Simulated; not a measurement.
Computed with an electronic-structure code on PBE0-D4/def2-TZVP structures; ΔE is electronic, products minus reactants. CCSD(T)/CBS is the MP2 limit (def2-TZVPP, def2-QZVPP) plus CCSD(T) − MP2 in def2-TZVPP, frozen cores. This one scheme is used for every species. Functionals use def2-TZVPP. B3LYP here is the variant with VWN-RPA as its local correlation; programs differ in this. HSE06 is defined as in plane-wave codes. def2 core potentials past Kr. For In outer-core shells are correlated without core-valence functions, which leaves a few kJ/mol of doubt a bond. One conformer a species, not always the lowest.

`CC(C)(C)[NH][In]([F])[F]` + HCl → `[F][In]([F])[Cl]` + `CC(C)(C)N`  (ligand exchange at the In–N bond)

```tsv
level	ΔE (kJ/mol)	difference from CCSD(T)/CBS
PBE-D4	-79.8	-3.8
revPBE-D4	-80.0	-4.0
BLYP-D4	-76.6	-0.6
r2SCAN-D4	-86.5	-10.5
B97M-V	-93.0	-17.0
PBE0-D4	-87.9	-11.9
B3LYP-D4	-83.6	-7.6
r2SCANh-D4	-88.8	-12.8
r2SCAN0-D4	-92.2	-16.2
HSE06-D4	-88.3	-12.3
BHLYP-D4	-93.1	-17.1
CAM-B3LYP-D4	-85.4	-9.4
ωB97M-V	-87.7	-11.7
B2PLYP	-87.3	-11.3
PBE-QIDH	-89.1	-13.1
PBE	-86.9	-10.9
revPBE	-93.2	-17.2
BLYP	-90.4	-14.4
r2SCAN	-88.8	-12.8
PBE0	-94.5	-18.5
r2SCANh	-91.3	-15.3
r2SCAN0	-94.9	-18.9
HSE06	-94.7	-18.7
BHLYP	-103.3	-27.3
CAM-B3LYP	-92.5	-16.5
HF/def2-SVP	-118.8	-42.8
MP2/def2-SVP	-82.0	-6.0
CCSD/def2-SVP	-87.0	-11.0
CCSD(T)/def2-SVP	-82.4	-6.4
HF/def2-TZVPP	-121.9	-45.9
MP2/def2-TZVPP	-72.7	3.3
SCS-MP2/def2-TZVPP	-78.1	-2.1
CCSD/def2-TZVPP	-81.8	-5.8
CCSD(T)/def2-TZVPP	-76.2	-0.2
HF/def2-QZVPP	-122.5	-46.5
MP2/def2-QZVPP	-72.8	3.2
SCS-MP2/def2-QZVPP	-78.6	-2.6
HF/CBS(def2)	-122.6	-46.6
MP2/CBS(def2)	-72.6	3.4
CCSD/CBS(def2)	-81.7	-5.7
CCSD(T)/CBS	-76.0	0
```

Largest T1 diagnostic among the species: 0.016.

From PBE to PBE0 (25 % exact exchange), in def2-TZVPP and without D4, ΔE moves by −7.6 kJ/mol. At CCSD(T), def2-SVP lies −6.4 kJ/mol from the extrapolated value and def2-TZVPP −0.2 kJ/mol. The D4 term adds +11.4 kJ/mol with B3LYP and +6.6 kJ/mol with PBE0; it sums over pairs of atoms, weighted by their polarisabilities, and B3LYP, whose exchange is more repulsive, gets the larger term.

CCSD(T)/CBS has its own doubt, a few kJ/mol and more with outer-core shells, so smaller differences from it don't rank the levels.

Wall times of runs on species here (2 to 18 atoms): CCSD(T)/def2-QZVPP single point, 0.95 s on 2 threads; CCSD(T)/def2-SVP single point (4 runs), 0.1 to 10 s each on 2 to 4 threads, plus one NVIDIA H100 GPU for one of the runs; B97M-V/def2-TZVPP single point (4 runs), 0.7 to 14 s each on 2 to 4 threads, plus one NVIDIA H100 GPU for one of the runs; PBE0-D4/def2-TZVP vibrational analysis (3 runs), 1.5 s to 5.1 min each on 2 to 4 threads. The processor wasn't recorded. Some GPUs were shared with other jobs. The program was a development build.
